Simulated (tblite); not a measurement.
C2H6Al2F4, singlet, geometry from GFN2-xTB (such geometries of metal compounds can be far from the true shape); GFN1-xTB (tblite 0.6.0).

The tblite input:
```
$ tblite run mol.xyz --method gfn1 --charge 0 --spin 0 --efield 0,0,0.1 --json tblite.json --no-restart

# file mol.xyz
14

Al     1.25537555    -0.04520550     0.01841484
Al    -1.25542875     0.04521618     0.01430249
C     -0.08384632     1.75854606    -0.19075182
H      0.88234424     2.03687963     0.27891306
H     -0.80184652     2.46316570     0.25456678
H     -0.00085581     2.03168938    -1.24984540
F      1.95803689     0.04930675     1.50313152
F      2.19298523     0.17648401    -1.31401683
C      0.08446437    -1.75867018    -0.18932952
H     -0.88324881    -2.03669797     0.27737232
H      0.80101176    -2.46299805     0.25878191
H      0.00491839    -2.03250526    -1.24850878
F     -1.96291507    -0.04832707     1.49678753
F     -2.18870037    -0.17734453    -1.32102635
```

The log (banner, timings and long lists left out):

```
xTB calculator
 | screened Coulomb repulsion
 | Coulomb electrostatics
 |  * isotropic Klopman-Ohno-Mataga-Nishimoto electrostatics
 |  * onsite third-order electrostatics
 | DFT-D3(BJ) dispersion correction
 | Interactions (1)
 | [1] electric field

halogen bonding energy    0.0000000000000E+00 Eh
repulsion energy          1.3757254608881E-01 Eh
dispersion energy        -5.2686495262754E-03 Eh
interaction energy        0.0000000000000E+00 Eh
number of electrons       4.8000000000000E+01 e
integral cutoff           4.0000000000000E+01 bohr

------------------------------------------------------------
  cycle        total energy    energy error   density error
------------------------------------------------------------
      1     -30.59832729247  -3.0730631E+01   4.0718359E-01
      2     -30.84088050300  -2.4255321E-01   2.1617079E-01
      3     -30.84611927618  -5.2387732E-03   8.8598244E-02
      4     -30.83124882501   1.4870451E-02   5.5585716E-02
      5     -30.85266912431  -2.1420299E-02   2.2548845E-02
      6     -30.85714130147  -4.4721772E-03   5.0931269E-03
      7     -30.85734384462  -2.0254315E-04   1.0128482E-03
      8     -30.85735283085  -8.9862264E-06   2.9716060E-04
      9     -30.85735351059  -6.7974382E-07   1.0868111E-04
     10     -30.85735361881  -1.0821781E-07   6.7868040E-06
------------------------------------------------------------

electronic energy        -3.0989657515371E+01 Eh
total energy             -3.0857353618809E+01 Eh

Post processing:
 | Mayer-Wiberg bond orders

[Info] JSON dump of results written to 'tblite.json'
```
